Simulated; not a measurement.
The structure below was handed to an optimiser as a first guess. Ga(Me)2(NH2) (intended: SMILES [CH3][Ga]([CH3])[NH2]), bond Ga1-N10 stretched by 0.9 A.

```xyz
12

Ga    -0.0699     0.0208    -0.0647
C     -1.5700    -1.3443    -0.2177
H     -1.1961    -2.2871    -0.6245
H     -2.3692    -0.9850    -0.8695
H     -1.9952    -1.5526     0.7666
C      0.0769     1.8145    -1.0116
H      0.7226     1.7356    -1.8894
H      0.5058     2.5677    -0.3466
H     -0.9026     2.1640    -1.3475
N      1.9469    -0.6011     1.6631
H      2.7780    -0.0416     1.8108
H      2.0726    -1.4912     2.1313
```
Charge 0, spin multiplicity 1.

Method: PBE0/def2-TZVP, restricted.

After 54 energy evaluations the energy has fallen by 69.1 kcal/mol and the intended bonds are there. Against the start: Newly counted as bonds: Ga1–N10 (2.73 → 1.83 Å). The end point (C2v): minimum.

Final geometry:
Bonds (Å): Ga1–C2 1.968, Ga1–C6 1.968, Ga1–N10 1.825, C2–H3 1.093, C2–H4 1.093, C2–H5 1.091, C6–H7 1.093, C6–H8 1.091, C6–H9 1.093, N10–H11 1.006, N10–H12 1.006; angles (°): C2–Ga1–C6 126.1, C2–Ga1–N10 117.0, C6–Ga1–N10 117.0, Ga1–C2–H3 110.6, Ga1–C2–H4 110.6, Ga1–C2–H5 111.8, H3–C2–H4 107.1, H3–C2–H5 108.3, H4–C2–H5 108.3, Ga1–C6–H7 110.7, Ga1–C6–H8 111.8, Ga1–C6–H9 110.6, H7–C6–H8 108.3, H7–C6–H9 107.1, H8–C6–H9 108.3, Ga1–N10–H11 124.2, Ga1–N10–H12 124.2, H11–N10–H12 111.5.

Bonds are judged by distance (1.2 times the sum of covalent radii, 1.32 for bridging hydrogen, 1.5 where pieces are held stiffly; atoms across a flat four-ring of two O, N, S or halogen bridges, and doubly bridged s-block atoms, are not joined).
